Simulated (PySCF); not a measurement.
SMILES [SnH]([NH2])([CH2]C)[CH2]C at its GFN2-xTB optimised geometry (Å):

```
19

Sn    -0.5470    -0.1728     0.0000
N     -1.3833    -0.8727    -1.7280
C     -1.5016    -1.3430     1.5983
C     -3.0141    -1.3047     1.5376
C      1.6771    -0.1728     0.0000
C      2.2865     0.6475     1.1173
H     -1.1093     1.4327     0.0000
H     -1.0600    -0.4187    -2.5714
H     -1.2730    -1.8671    -1.8770
H     -1.1543    -0.9637     2.5578
H     -1.1472    -2.3694     1.5051
H     -3.3731    -1.6817     0.5849
H     -3.4335    -1.9182     2.3342
H     -3.3816    -0.2897     1.6575
H      2.0090    -1.2083     0.0680
H      2.0037     0.2109    -0.9653
H      2.0112     0.2519     2.0910
H      3.3731     0.6309     1.0379
H      1.9579     1.6817     1.0643
```

Method: PBE0/def2-SVP, def2 effective core potentials past Kr (PySCF). The core electrons that the potentials of Sn replace are not part of the density. Cells within 0.4 Å of a nucleus heavier than hydrogen are left out (blank, or x).

Map of the electrostatic potential (hartree/e), clipped to [-0.08, 0.12] on the plane z = 0.0 Å:

```
|11000000000011111111111111111|
|00000000000001111111111111111|
|00000000000000111111111111111|
|00000000000000011111111111111|
|00000000000000011111111111111|
|00000000000000001111111111111|
|00000000000000001111111111111|
|00000000000000001111111111111|
|00000000001210001112111111111|
|00000000016992111122211111111|
|00000000029996322222221111111|
|00000000029999963334432111111|
|00000000149999996899853221111|
|00000000289999999999963221111|
|000000013999xx9999xx972111111|
|000000013999xx9999xx962111111|
|00000011289999999999951111111|
|00002442149999996799962111111|
|00015993125999973499952111111|
|00014983112456542257632111111|
|00012432112233322223221111111|
|00011111112222222222211111111|
|00011111111222222211111111111|
|11111111111222221111111111111|
|11111111111112111111111111111|
|11111111111111111111111111111|
|11111111111111111111111111111|
|11111111111111111111111111111|
|11111111111111111111111111111|
```
Scale: ten equal steps from -0.017 (start of '0') to 0.120 (end of '9'), in the order '0123456789'; x runs from -5.50 to 5.50, y from -5.50 (bottom) to 5.50 (top).
